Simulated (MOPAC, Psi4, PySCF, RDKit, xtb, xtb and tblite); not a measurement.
Two geometries of C4H10SSi3, SMILES s1cccc1[SiH2][SiH2][SiH3], relaxed at GFN2-xTB with one dihedral held; other torsions can differ between them too.

Structure A

```
18

Si     2.0490     1.4176    -0.7809
Si     2.4351    -0.4903     0.4693
Si     0.5326    -1.6093     1.1961
C      0.9307    -3.3859     1.6444
C      1.0263    -3.9713     2.8724
C      1.4152    -5.3271     2.8320
C      1.6218    -5.7666     1.5647
S      1.3428    -4.5299     0.4047
H      3.2686     2.1055    -1.2086
H      1.2906     1.1268    -2.0000
H      1.2642     2.3999    -0.0279
H      3.2708    -0.1564     1.6370
H      3.2846    -1.4250    -0.2894
H     -0.0787    -1.0460     2.4070
H     -0.5198    -1.6623     0.1714
H      0.8162    -3.4399     3.7841
H      1.5340    -5.9446     3.7049
H      1.9182    -6.7421     1.2333
```

Structure B

```
18

Si     2.0379     1.4132    -0.7802
Si     2.4370    -0.4899     0.4746
Si     0.5418    -1.6139     1.2133
C      0.7765    -3.4701     1.0875
C      0.9676    -4.3917     2.0741
C      1.1756    -5.7043     1.5992
C      1.1482    -5.7728     0.2442
S      0.8668    -4.2347    -0.4689
H      3.2526     2.1182    -1.1946
H      1.2948     1.1152    -2.0069
H      1.2340     2.3835    -0.0313
H      3.2721    -0.1471     1.6398
H      3.2906    -1.4214    -0.2836
H      0.1882    -1.3792     2.6193
H     -0.6495    -1.2882     0.4156
H      0.9540    -4.1323     3.1182
H      1.3367    -6.5556     2.2369
H      1.2723    -6.6308    -0.3865
```

Q: Which is lower in energy at the level PBE0-D3(BJ)/def2-SVP // GFN2-xTB (Psi4), and by how much?

A: A is lower, by 0.53 kcal/mol (dihedral Si1–Si2–Si3–C4: 160° in A, 140° in B).

E(B) − E(A) in kcal/mol at the other levels, on the same two geometries: GFN2-xTB (xtb and tblite) -0.06; MMFF94 // GFN2-xTB (RDKit) 0.53; PBE0/def2-SVP // GFN2-xTB (Psi4) 0.57; PBE/def2-SVP // GFN2-xTB (Psi4) 0.58; PBE-D3(BJ)/def2-SVP // GFN2-xTB (Psi4) 0.54; UFF // GFN2-xTB (RDKit) 0.67; AM1, restricted, heats of formation // GFN2-xTB (MOPAC) 0.09; PM3, restricted, heats of formation // GFN2-xTB (MOPAC) 0.17; GFN1-xTB // GFN2-xTB (xtb) 0.22; restricted B3LYP/6-31G*, spherical d, density fitting // GFN2-xTB (PySCF) 0.54; restricted Hartree-Fock/6-31G*, spherical d, density fitting // GFN2-xTB (PySCF) 0.53; restricted LDA (SVWN5)/6-31G*, spherical d, density fitting // GFN2-xTB (PySCF) 0.51; restricted B3LYP/6-311+G**, spherical d, density fitting // GFN2-xTB (PySCF) 0.55.
